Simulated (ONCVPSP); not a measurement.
# Fr, ONCV: configuration errors across variants

| Item | Value |
| --- | --- |
| Element | Fr |
| Generator | ONCVPSP 4.0.1 |
| Type | optimised norm-conserving Vanderbilt (ONCV) |
| Functional | LDA (Perdew-Zunger) |
| Relativity | fully relativistic |
| Frozen core | [Xe] 4f14 5d10 |
| Valence charge | 9 |
| Reference configuration | 6s2 6p6 (charge +1) |
| Partial waves | 6s: rc 2.60 bohr, ncon 4, nbas 9, qcut 5.1 1/bohr, 2 projectors, debl 2 Ha; 6p: rc 2.20 bohr, ncon 3, nbas 6, qcut 4.2 1/bohr, 1 projector; d scattering state at 0.24 Ha: rc 2.25 bohr, ncon 3, nbas 6, qcut 3.8 1/bohr, 3 projectors, debl 3.4 Ha |
| Local potential | polynomial inside 1.90 bohr (lpopt 2, dvloc0 0 Ha) |
| Core correction | Teter function, fcfact 1.75, rcfact 1.6 |

Open shells are filled in proportion to 2j + 1.

In the d channel the program set the typed energies aside and used 0.050, 3.450, 6.850 Ha (j = l + 1/2; the other j can differ).

All-electron excitation energies from the reference (eV): (1) 6s2 6p6 7s1 -4.194; (2) 6s2 6p6 7s0.5 -2.566; (3) 6s2 6p6 7p1 -2.486; (4) 6s2 6p6 6d0.5 7s0.5 -3.194.

Errors AE − PS in meV (a dash: test not solved or not reliable):

```tsv
change	(1)	(2)	(3)	(4)	bound ghosts	GHOST(+) flags above zero
base	-0.2	0.0	+7.5	+0.2	none	s, d5/2, d3/2
local potential polynomial inside 1.90 bohr (lpopt 2, dvloc0 -3 Ha)	+0.1	+0.2	+18	+0.4	none	s, d5/2
s: ncon 5, nbas 10	-0.3	-0.1	+7.5	+0.2	none	s, d5/2, d3/2
```

Question: Give the same row for: s: qcut 4.3; p: qcut 3.5; d: qcut 3.2.

Answer: +0.3, +0.3, +9.4, +0.5; bound ghosts: none; GHOST(+) flags above zero: s, d5/2.

Cost: 4 timed runs behind this took 7.5 to 8.6 s of wall time each, on one thread (processor not recorded).
